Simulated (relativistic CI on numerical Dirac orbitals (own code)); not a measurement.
**Bk3+ (5f8) in a crystal field**

Calculated by Dirac-Coulomb-Breit CI, separate exchange-only KLI orbitals for each configuration, model QED (radiative potential, 1s self-energy scaled to tabulated hydrogen-like ionisation energies), valence Slater integrals scaled by 0.85, one configuration in a parametric crystal field (own radial code).

Field parameters in Wybourne normalisation; cubic f-shell fields have B⁴₄ = √(5/14) B⁴₀ and B⁶₄ = −√(7/2) B⁶₀. The field is a parameter set, without covalency.

S and J are read from ⟨S²⟩ = S(S + 1) and ⟨J²⟩ = J(J + 1) of each level; they are not fictitious spins.

D3d, B20 = -2610, B40 = -1320, B43 = 1290, B60 = -340, B63 = -1280, B66 = 1000 cm⁻¹, the lowest 16 levels:

```
E (cm⁻¹)  Degeneracy  Irrep     S     J
     0.0           1     A1  2.75  5.98
    58.9           2      E  2.76  5.98
     229           2      E  2.76  5.99
     486           1     A2  2.76  5.99
     501           1     A1  2.75  5.99
     830           2      E  2.75  5.99
    1158           2      E  2.75  5.99
    1401           1     A1  2.75  5.98
    1402           1     A2  2.75  5.98
    4672           1     A1  2.61  4.25
    4686           1     A2  2.61  4.26
    4769           2      E  2.64  4.35
    4969           2      E  2.65  4.38
    5086           1     A1  2.59  4.21
    5139           2      E  2.65  4.41
    5235           1     A2  2.84  4.97
```

Oh, B40 = -4810, B60 = -1060 cm⁻¹, the lowest 16 levels:

```
E (cm⁻¹)  Degeneracy  Irrep     S     J
     0.0           2      E  2.76  5.97
    47.3           3     T2  2.76  5.97
     216           1     A2  2.75  5.97
     578           3     T2  2.75  5.96
     713           3     T1  2.74  5.95
     833           1     A1  2.73  5.94
    4344           3     T2  2.53  4.01
    4710           3     T1  2.82  4.87
    4924           2      E  2.82  4.88
    5156           1     A1  2.52  4.04
    5260           3     T1  2.58  4.22
    5400           3     T2  2.83  5.00
    5406           2      E  2.51  4.05
    5916           3     T1  2.79  4.88
    7759           3     T2  2.71  2.94
    7952           1     A2  2.73  3.06
```

The next free-ion level lies 4473 cm⁻¹ above the lowest; the field splits the ground level into components whose J stays near 6 as long as their spread is small against that gap.

Levels of this model without a field, named by their leading LS term: 7F_6 0, 7F_4 4473, 7F_5 4771, 7F_3 7462, 7F_2 8060, 7F_1 9483, 7F_0 9756, 7F_4 15779 cm⁻¹.
